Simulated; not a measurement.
A set of 12 reactions (redistribution), with CCSD(T)/CBS values in kJ/mol:

```csv
reaction,ΔE
`[CH3][Al]([OH])[O][SiH3]` + `CB([SiH3])Cl` → `[CH3][Al]([OH])[SiH3]` + `CB(Cl)O[SiH3]`,-0.1
`O[SiH2][GeH2][F]` + `O[SiH2][SiH2]Cl` → `O[SiH2][SiH2][SiH2]Cl` + `[OH][GeH2][F]`,44.9
`C[NH][GeH]([F])[Cl]` + `[NH2][GeH]([NH2])[NH2]` → `C[NH][GeH2][Cl]` + `[NH2][Ge]([NH2])([NH2])[F]`,-26.7
`[NH2][Ga]([SH])[Cl]` + `Cl[Si]Br` → `[NH2][Ga]([Cl])[Br]` + `S[Si]Cl`,-13.3
`NCO[SiH](O)F` + `[SiH3][SiH3]` → `O[SiH](F)[SiH3]` + `NCO[SiH3]`,47.3
`C[BH][Al]([OH])[F]` + `[CH3][Ge][Br]` → `C[BH][Al]([CH3])[F]` + `[OH][Ge][Br]`,37.2
`[NH2][Y]([F])[Cl]` + `C[S][Mg][Cl]` → `[F][Y]([Cl])[Cl]` + `C[S][Mg][NH2]`,17.4
`[SiH3][SiH2][SeH]` + `CO[SiH](N)N` → `N[SiH]([SiH3])[SeH]` + `CO[SiH2]N`,25.7
`F[Si]O[SiH3]` + `[OH][InH][SH]` → `O[Si]O[SiH3]` + `[F][InH][SH]`,4.7
`[CH3][Al]([OH])[O][SiH3]` + `C[O][InH2]` → `[SiH3][O][InH2]` + `C[O][Al]([CH3])[OH]`,4.3
`[NH2][GeH]([OH])[SH]` + `[SiH3][SiH2]I` → `[OH][GeH]([SiH3])[SH]` + `N[SiH2]I`,-53.8
`[NH2][Ga]([SH])[Cl]` + `BF` → `[F][Ga]([SH])[Cl]` + `BN`,-35.5
```

Program: an electronic-structure code. Geometries: PBE0-D4/def2-TZVP. ΔE: electronic, gas phase. CCSD(T)/CBS adds triple-zeta CCSD(T) − MP2 to the extrapolated MP2 energy (def2 sets, frozen cores). This one scheme is used for every species. Functionals use def2-TZVPP. B3LYP here is the variant with VWN-RPA as its local correlation; programs differ in this. Elements past krypton have def2 core potentials. For Br, Ga, Ge, I, In, Mg, Se, Y outer-core shells are correlated without core-valence functions, which leaves a few kJ/mol of doubt a bond. Scalar relativity is left out up to krypton. Each species was taken in one conformer, which may not be the lowest.

Question: Give the mean, mean absolute and largest difference (level minus CCSD(T)/CBS, kJ/mol) for: PBE-D4, ωB97M-V, B2PLYP, r2SCAN, B3LYP, HF/def2-TZVPP, MP2/def2-TZVPP, SCS-MP2/def2-TZVPP, CCSD/def2-TZVPP, CCSD(T)/def2-TZVPP, HF/def2-QZVPP, MP2/def2-QZVPP, SCS-MP2/def2-QZVPP, HF/CBS(def2). (Estimate.)

Answer: Computed: 
```
             level  mean  mean absolute  largest
            PBE-D4  -3.8            5.8    -15.1
           ωB97M-V  -1.6            3.1     -8.8
            B2PLYP  -1.6            2.8     -9.4
            r2SCAN  -2.4            4.1    -13.2
             B3LYP  -2.3            4.5    -13.5
     HF/def2-TZVPP  -0.8            3.1     -7.5
    MP2/def2-TZVPP  -0.4            1.7     -5.0
SCS-MP2/def2-TZVPP  -0.6            2.0      4.5
   CCSD/def2-TZVPP   0.0            2.0     -4.3
CCSD(T)/def2-TZVPP  -0.5            2.0     -6.4
     HF/def2-QZVPP  -0.8            3.2     -7.4
    MP2/def2-QZVPP  -0.1            1.3      4.4
SCS-MP2/def2-QZVPP  -0.4            1.7      5.9
      HF/CBS(def2)  -0.8            3.2     -7.4
```

The largest T1 diagnostic in the set is 0.017, for `C[O][InH2]` (customary mark 0.02).

CCSD(T)/CBS is a level of theory with its own doubt, and the functionals carry their triple-zeta basis error, so these figures describe this set and don't rank the functionals.

Wall times of runs on species here (3 to 13 atoms): PBE-D4/def2-TZVPP single point (46 runs), 0.35 to 14 s each on 2 to 4 threads, plus one NVIDIA H100 GPU for one of the runs; B97M-V/def2-TZVPP single point (39 runs), 0.9 to 21 s each on 2 to 4 threads; CCSD(T)/def2-QZVPP single point (10 runs), 3.1 to 28 s each on 2 to 4 threads, plus one NVIDIA H100 GPU for 6 of the runs; MP2/def2-QZVPP single point (36 runs), 3.9 to 53 s each on 2 to 4 threads, plus one NVIDIA H100 GPU for 2 of the runs; PBE0-D4/def2-TZVP relaxation (46 runs), 1.9 s to 7.6 min each on 2 to 4 threads, plus one NVIDIA H100 GPU for 3 of the runs; PBE0-D4/def2-TZVP vibrational analysis (39 runs), 2.1 s to 7.9 min each on 2 to 4 threads, plus one NVIDIA H100 GPU for one of the runs. They ran on various AMD EPYC, Arm Neoverse and Intel Xeon processors (where recorded). Some hosts and some GPUs were shared with other jobs. The program was a development build.
